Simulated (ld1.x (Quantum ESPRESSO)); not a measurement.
**Wu–Cohen TM dataset for praseodymium (Pr), scalar-relativistic all-electron reference.**

Input for ld1.x (Quantum ESPRESSO) 7.5:

```
&input
   title='Pr', zed=59., rel=1, dft='WC', iswitch=3,
   config='[Xe] 4f3 5d1 6s1 6p0',
   nld=4, rlderiv=2.90, eminld=-5.0, emaxld=5.0, deld=0.02
 /
 &inputp
   pseudotype=2, tm=.true., lloc=-2, rcloc=0.75,
   nlcc=.true., new_core_ps=.true., rcore=0.80,
   file_pseudopw='Pr.UPF', file_wfcaegen='ae.wfc', file_wfcncgen='nc.wfc', file_beta='beta', file_chi='chi'
 /
4
5S  1  0   2.00   0.00  2.65  2.65  0.0
5P  2  1   6.00   0.00  1.55  1.55  0.0
5D  3  2   1.00   0.00  2.65  2.65  0.0
4F  4  3   3.00   0.00  0.90  0.90  0.0
 &test
   configts(1)='4f3 5s2 5p6 5d1 6s1 6p0'
 /
```

Command:

```bash
ld1.x < Pr.in > Pr.out
```

Resulting log (shortened: banner, matrices, multipoles, cross overlaps and the repeated all-electron block are left out):

```
[... start of the log left out ...]

      Wfc   5P  rcut= 1.564  Using Troullier-Martins method

      Wfc   5D  rcut= 2.644  Using Troullier-Martins method

      Wfc   4F  rcut= 0.903  Using Troullier-Martins method

       Warning: n=2, l=0 expected 1 nodes, found 2
       Setting wfc to zero for this iteration
       (This warning will only be printed once per wavefunction)

     ------------------- End of pseudopotential generation -------------------

     Computing logarithmic derivative in   2.90442

       Warning: n=1, l=0 expected 0 nodes, found 1
       Setting wfc to zero for this iteration
       (This warning will only be printed once per wavefunction)

       Warning: n=3, l=2 expected 0 nodes, found 1
       Setting wfc to zero for this iteration
       (This warning will only be printed once per wavefunction)

       Warning: n=2, l=1 expected 0 nodes, found 1
       Setting wfc to zero for this iteration
       (This warning will only be printed once per wavefunction)

     [... 2 repeated lines left out ...]
       (This warning will only be printed once per wavefunction)

 %%%%%%%%%%%%%%%%%%%%%%%%%%%%%%%%%%%%%%%%%%%%%%%%%%%%%%%%%%%%%%%%%%%%%%%%%%%%%%
     Error in routine run_pseudo (1):
     Errors in PS-KS equation
 %%%%%%%%%%%%%%%%%%%%%%%%%%%%%%%%%%%%%%%%%%%%%%%%%%%%%%%%%%%%%%%%%%%%%%%%%%%%%%

     stopping ...
```

The run stopped because the pseudo-atom solver did not find the valence states with the expected number of nodes, which is the usual sign of a ghost state.

The run took about 0.89 s on one core of a shared server CPU.
